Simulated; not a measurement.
Effect of the nuclear size on neutral flerovium, [Rn] 5f14 6d10 7s2 7p2. All-electron calculation, Dirac Kohn-Sham, LDA (Slater exchange, Perdew-Wang correlation), spin-unpolarised, spherical densities, finite nucleus; open shells fill j = l - 1/2 first; Fermi nuclear charge, rms radius 6.1 fm. Program: a radial shooting solver on a logarithmic mesh with Libxc functionals. The rms radius is varied about that value; shifts are against it.

rms radius (fm),total energy shift (eV),density at nucleus (e/bohr^3),1s1/2 shift (meV),2s1/2 shift (meV),5p1/2 shift (meV),6s1/2 shift (meV),6p1/2 shift (meV),7s1/2 shift (meV),7p1/2 shift (meV)
5.1697,-954,4.908e+07,-336000,-73500,-294,-383,-53.9,-44.3,1.13
5.8106,-300,4.38e+07,-106000,-23100,-92.6,-120,-17.0,-13.9,0.352
6.1036,0,4.175e+07,0.000,0.000,0.000,0.000,0.000,0.000,0.000
6.5553,464,3.895e+07,163000,35600,144,186,26.4,21.4,-0.540
6.9032,821,3.703e+07,289000,63000,255,329,46.8,37.9,-0.954

Slopes of the eigenvalues against <r^2> in GHz/fm^2, as finite differences over the two radii next to the reference (eigenvalue slopes, not the field-shift constants of lines): 1s1/2 7060000, 2s1/2 1540000, 5p1/2 6200, 6s1/2 8030, 6p1/2 1140, 7s1/2 927, 7p1/2 -23.4.

Run times: 5 timed runs behind this took 0.31 to 0.32 s of wall time each (median 0.31 s), on one thread (processor not recorded).
